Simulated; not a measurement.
The numbers below are computed, except where a source is named.
Pt2+, configuration [Kr] 4d10 4f14 5s2 5p5.75 5d8 5f0.25 (fractional occupations, a model configuration). Code: a radial shooting solver on a logarithmic mesh with Libxc functionals. Model: scalar-relativistic Kohn-Sham, r2SCAN, spin-polarised, spherical densities, finite nucleus; open shells are filled with parallel spins first (spin-orbit coupling, left out, can overturn this in heavy ions); meta-GGA in the generalised Kohn-Sham scheme; Fermi nuclear charge, rms radius 5.427 fm.

Normalised radial functions P(r) = r R(r), r in bohr:

r	5p down	5d up	6s up
0.001471	0.0043	0.0000	0.0390
0.002058	0.0074	0.0001	0.0487
0.002857	0.0127	0.0001	0.0590
0.003966	0.0216	0.0003	0.0692
0.005549	0.0369	0.0008	0.0772
0.007703	0.0609	0.0018	0.0790
0.01069	0.0976	0.0042	0.0696
0.01496	0.1508	0.0100	0.0422
0.02077	0.2144	0.0222	-0.0049
0.02884	0.2720	0.0469	-0.0657
0.04035	0.2828	0.0934	-0.1161
0.05602	0.1874	0.1641	-0.1098
0.07776	-0.0428	0.2461	-0.0162
0.1088	-0.3237	0.2875	0.1269
0.1511	-0.3854	0.1977	0.1667
0.2097	-0.0316	-0.0626	-0.0043
0.2934	0.4975	-0.3638	-0.2316
0.4073	0.5077	-0.3943	-0.1563
0.5655	-0.1958	-0.0209	0.2100
0.7913	-0.9686	0.5417	0.3870
1.098	-1.0781	0.8747	0.0493
1.525	-0.6577	0.8283	-0.4984
2.134	-0.2269	0.5316	-0.7525
2.962	-0.0425	0.2342	-0.5748
4.112	-0.0035	0.0640	-0.2515
5.754	-0.0001	0.0089	-0.0559
7.988	0.0000	0.0005	-0.0055
11.09	0.0000	0.0000	-0.0002
15.52	0.0000	0.0000	0.0000
21.54	0.0000	0.0000	0.0000

5p down: eigenvalue -80.040 eV, 3 radial nodes at r = 0.0739, 0.214, 0.525 bohr, <r> = 1.10 bohr, 90 % of the charge inside 1.59 bohr. 5d up: eigenvalue -29.147 eV, 2 radial nodes at r = 0.196, 0.573 bohr, <r> = 1.52 bohr, 90 % of the charge inside 2.31 bohr. 6s up (empty): eigenvalue -23.576 eV, 5 radial nodes at r = 0.0202, 0.0809, 0.209, 0.474, 1.13 bohr, <r> = 2.43 bohr, 90 % of the charge inside 3.51 bohr.

Time and hardware: the run behind this took 0.37 s on one thread (processor not recorded).
